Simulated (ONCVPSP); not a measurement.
## Debugging a pseudopotential input (Ar (Z = 18), ONCVPSP 4.0.1)

Command:

```bash
oncvpsp.x < Ar.dat > Ar.out
```

Input:

```
# ATOM AND REFERENCE CONFIGURATION
# atsym  z   nc   nv     iexc    psfile
  Ar 18.00    1    4  -001012      upf
#
#   n    l    f
    1    0    2.00
    2    0    2.00
    2    1    6.00
    3    0    2.00
    3    1    5.50
#
# PSEUDOPOTENTIAL AND OPTIMIZATION
# lmax
    2
#
#   l,   rc,      ep,       ncon, nbas, qcut
    0    0.60    0.00    5    9   23.10
    1    0.70    0.00    4    8   18.10
    2    0.75    0.44    5    3   11.60
#
# LOCAL POTENTIAL
# lloc, lpopt,  rc(5),   dvloc0
    4    5    0.45    0.00
#
# VANDERBILT-KLEINMAN-BYLANDER PROJECTORs
# l, nproj, debl
    0    3    3.20
    1    2    3.20
    2    3    3.50
#
# MODEL CORE CHARGE
# icmod, fcfact, rcfact
    1    0.55    0.00
#
# LOG DERIVATIVE ANALYSIS
# epsh1, epsh2, depsh
  -12.00    5.00    0.04
#
# OUTPUT GRID
# rlmax, drl
    6.00    0.01
#
# TEST CONFIGURATIONS
# ncnf
    4
# nvcnf
#   n    l    f
    4
    2    0    2.00
    2    1    6.00
    3    0    2.00
    3    1    6.00
#
    4
    2    0    2.00
    2    1    6.00
    3    0    2.00
    3    1    5.00
#
    4
    2    0    2.00
    2    1    6.00
    3    0    2.00
    3    1    4.00
#
    4
    2    0    2.00
    2    1    5.00
    3    0    2.00
    3    1    6.00
#
```

This is an input that runs to its end, with one change: nbas of l = 2 set to 3. The unchanged file is no sound one. Note: ghosts flagged at negative energy: d at -390.8 eV; no localised positive-energy state flagged. A true bound ghost makes a file unfit for plane-wave use.

How does the run end?

The program refuses the input: "test_data: must have ncon+2 <= nbas <= ncon+5, l= 2".

```
ONCVPSP  (Optimized Norm-Conservinng Vanderbilt PSeudopotential)
scalar-relativistic version 4.0.1

test_data: must have ncon+2 <= nbas <= ncon+5, l=   2
ERROR: test_data found   1 ERROR; stopping
```
